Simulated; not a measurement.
Reaction (ligand exchange at a B–O bond): `BOC#N` + `[CH3][AlH][OH]` → `B[O][AlH][CH3]` + `N#CO`

Gas-phase electronic energies from the program, PBE0-D4/def2-TZVP geometries. CCSD(T)/CBS is the MP2 limit (def2-TZVPP, def2-QZVPP) plus CCSD(T) − MP2 in def2-TZVPP, frozen cores. This one scheme is used for every species. Functionals use def2-TZVPP. Each species was taken in one conformer, which may not be the lowest.

Question: Is it downhill or uphill in electronic energy at CCSD(T)/CBS, and by how much? (An estimate is asked.)

Answer: the program gave: Downhill: ΔE = -0.16 eV.

Question: What do these levels give: BLYP-D4, BHLYP-D4, B2PLYP, PBE0, CCSD(T)/def2-SVP, HF/def2-TZVPP? (Estimate.)

Answer: the program gave: BLYP-D4 -0.20, BHLYP-D4 -0.22, B2PLYP -0.18, PBE0 -0.22, CCSD(T)/def2-SVP -0.29, HF/def2-TZVPP -0.21 eV.

Largest T1 diagnostic among the species: 0.016.

In def2-TZVPP, CCSD(T) changes the Hartree–Fock value by +0.04 eV (the triples alone add +0.01 eV) and MP2 changes it by +0.05 eV. Leaving LDA and LC-ωPBE aside and taking each functional with its dispersion term where it has one, the values, not all of them listed here, spread over 0.06 eV, from B97M-V to B2PLYP.

Wall-clock times of runs on species here (4 to 10 atoms): CCSD(T)/def2-SVP single point (4 runs), 1.3 to 3.1 s each; PBE0-D4/def2-TZVP vibrational analysis (4 runs), 22 s to 2.2 min each. They ran on 2 threads of AMD EPYC 7R13 or Arm Neoverse V1 (where recorded). Some hosts were shared, so the times are rough. The program was a development build.
